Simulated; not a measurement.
Results of a calculation; reference values are marked as such.
The dubnium ion Db4+, configuration [Rn] 5f14 6d1.

Code: a radial shooting solver on a logarithmic mesh with Libxc functionals. Model: scalar-relativistic Kohn-Sham, BLYP, spin-polarised, spherical densities, finite nucleus; open shells are filled with parallel spins first (spin-orbit coupling, left out, can overturn this in heavy ions); Fermi nuclear charge, rms radius 5.96 fm (estimated from 0.836 A^(1/3) + 0.57 fm).

Energy parts (eV):
part                       energy
total                 -1073400.76
kinetic                1351050.19
electron-nucleus      -2794425.70
Hartree                 386399.09
exchange-correlation    -16424.34

Orbitals (lengths in bohr, moments of r in powers of bohr; r(max) is where P^2 peaks; r(90%) holds 90 % of the orbital's charge):
| orbital | occ. | eigenvalue (eV) | <r> | r(max) | r(90%) |
|---|---|---|---|---|---|
| 1s up | 1 | -161680.5 | 0.01105 | 0.006214 | 0.0208 |
| 1s down | 1 | -161680.5 | 0.01105 | 0.006214 | 0.0208 |
| 2s up | 1 | -31941.79 | 0.04635 | 0.03880 | 0.0730 |
| 2s down | 1 | -31941.76 | 0.04635 | 0.03880 | 0.0730 |
| 2p up | 3 | -25045.51 | 0.04520 | 0.03476 | 0.0743 |
| 2p down | 3 | -25045.49 | 0.04520 | 0.03476 | 0.0743 |
| 3s up | 1 | -8424.657 | 0.1202 | 0.1112 | 0.177 |
| 3s down | 1 | -8424.651 | 0.1202 | 0.1112 | 0.177 |
| 3p up | 3 | -6564.387 | 0.1279 | 0.1176 | 0.192 |
| 3p down | 3 | -6564.381 | 0.1279 | 0.1176 | 0.192 |
| 3d up | 5 | -5273.762 | 0.1173 | 0.09688 | 0.181 |
| 3d down | 5 | -5273.747 | 0.1173 | 0.09688 | 0.181 |
| 4s up | 1 | -2338.499 | 0.2572 | 0.2463 | 0.368 |
| 4s down | 1 | -2338.480 | 0.2572 | 0.2463 | 0.368 |
| 4p up | 3 | -1734.583 | 0.2835 | 0.2703 | 0.408 |
| 4p down | 3 | -1734.566 | 0.2835 | 0.2703 | 0.408 |
| 4d up | 5 | -1242.742 | 0.2927 | 0.2727 | 0.431 |
| 4d down | 5 | -1242.721 | 0.2927 | 0.2727 | 0.431 |
| 4f up | 7 | -761.7317 | 0.2806 | 0.2315 | 0.428 |
| 4f down | 7 | -761.7126 | 0.2806 | 0.2315 | 0.428 |
| 5s up | 1 | -590.5230 | 0.5153 | 0.4961 | 0.725 |
| 5s down | 1 | -590.4758 | 0.5153 | 0.4961 | 0.725 |
| 5p up | 3 | -393.6642 | 0.5893 | 0.5604 | 0.836 |
| 5p down | 3 | -393.6248 | 0.5893 | 0.5604 | 0.836 |
| 5d up | 5 | -220.8410 | 0.6746 | 0.6208 | 0.977 |
| 5d down | 5 | -220.8021 | 0.6745 | 0.6208 | 0.976 |
| 5f up | 7 | -63.0445 | 0.8931 | 0.7216 | 1.39 |
| 5f down | 7 | -62.9018 | 0.8906 | 0.7214 | 1.38 |
| 6s up | 1 | -123.4391 | 1.107 | 1.021 | 1.57 |
| 6s down | 1 | -123.1653 | 1.105 | 1.020 | 1.56 |
| 6p up | 3 | -75.9989 | 1.387 | 1.244 | 1.99 |
| 6p down | 3 | -75.4636 | 1.383 | 1.241 | 1.98 |
| 6d up | 1 | -38.4765 | 1.962 | 1.684 | 2.88 |
| 6d down | 0 | -37.7766 | 1.971 | 1.680 | 2.90 |
| 6f up | 0 | -17.0159 | 3.617 | 3.182 | 5.27 |
| 7s up | 0 | -38.3007 | 2.507 | 2.328 | 3.52 |
| 7s down | 0 | -37.7736 | 2.527 | 2.342 | 3.55 |
| 7p up | 0 | -27.6405 | 3.129 | 2.942 | 4.39 |

The highest occupied level is 6d up at -38.477 eV. The density falls to 0.001 e/bohr^3 at r = 3.27 bohr. The electron density at the nucleus is 2.137e+07 e/bohr^3 (large components only). The spin density at the nucleus is -31.08 e/bohr^3 (1s -0.10, 2s -1.47, 3s 0.57, 4s 0.83, 5s 0.36, 6s -31.27). Summed over all electrons, <r^2> = 44.57 bohr^2, which gives a Langevin (diamagnetic) susceptibility term of -35.3 x 10^-6 cm^3/mol. For comparison, the ionisation energy in NIST's Atomic Spectra Database is 43 eV (theoretical). In exact Kohn-Sham theory the highest level is minus the ionisation energy, but local and semilocal functionals leave it too shallow, through self-interaction and a potential that decays too fast; potentials with the right tail come closer. Spin moment in Bohr magnetons: 1.

Run time: the run behind this took 0.41 s on one thread (processor not recorded).
